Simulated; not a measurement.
Molecule: CN2, net charge 0, triplet state. 
Structure (B3LYP-D3(BJ)/def2-TZVP minimum search):
```
C
N 1 1.2242
N 1 1.2242 2 180.00
```
Charge 0, spin multiplicity 3.

Quantity: vertical electron affinity (to the doublet state of charge -1; a negative value means that the extra electron is unbound and the number depends on the basis; each state is the SCF solution reached for its spin; the UHF <S^2> is 0.89 for the doublet (pure: 0.75) and 2.40 for the triplet (pure: 2.00)), in eV. Correlated levels leave the core frozen; radicals and triplets are spin-unrestricted; no spin-orbit term is included. No relativistic terms. Rows without aug- sets lack part of the diffuse shells that anions need, so they hang on the basis. 

```json
[
 {"level": "SVWN5/def2-TZVPD", "program": "unnamed code", "vertical electron affinity (eV)": "2.71"},
 {"level": "PBE/def2-TZVPD", "program": "unnamed code", "vertical electron affinity (eV)": "2.43"},
 {"level": "r2SCAN/def2-TZVPD", "program": "unnamed code", "vertical electron affinity (eV)": "2.36"},
 {"level": "B3LYP/def2-TZVPD", "program": "unnamed code", "vertical electron affinity (eV)": "2.48"},
 {"level": "PBE0/def2-TZVPD", "program": "unnamed code", "vertical electron affinity (eV)": "2.37"},
 {"level": "BHLYP/def2-TZVPD", "program": "unnamed code", "vertical electron affinity (eV)": "2.22"},
 {"level": "CAM-B3LYP/def2-TZVPD", "program": "unnamed code", "vertical electron affinity (eV)": "2.51"},
 {"level": "wB97M-V/def2-TZVPD", "program": "unnamed code", "vertical electron affinity (eV)": "2.42"},
 {"level": "wB97X-V/def2-TZVPD", "program": "unnamed code", "vertical electron affinity (eV)": "2.45"},
 {"level": "wB97X/def2-TZVPD", "program": "unnamed code", "vertical electron affinity (eV)": "2.44"},
 {"level": "CCSD/aug-cc-pVDZ", "program": "unnamed code", "vertical electron affinity (eV)": "2.11"},
 {"level": "CCSD/aug-cc-pVTZ", "program": "unnamed code", "vertical electron affinity (eV)": "2.30"},
 {"level": "CCSD(T)/aug-cc-pVDZ", "program": "unnamed code", "vertical electron affinity (eV)": "2.20"},
 {"level": "CCSD(T)/aug-cc-pVTZ", "program": "unnamed code", "vertical electron affinity (eV)": "2.41"}
]
```
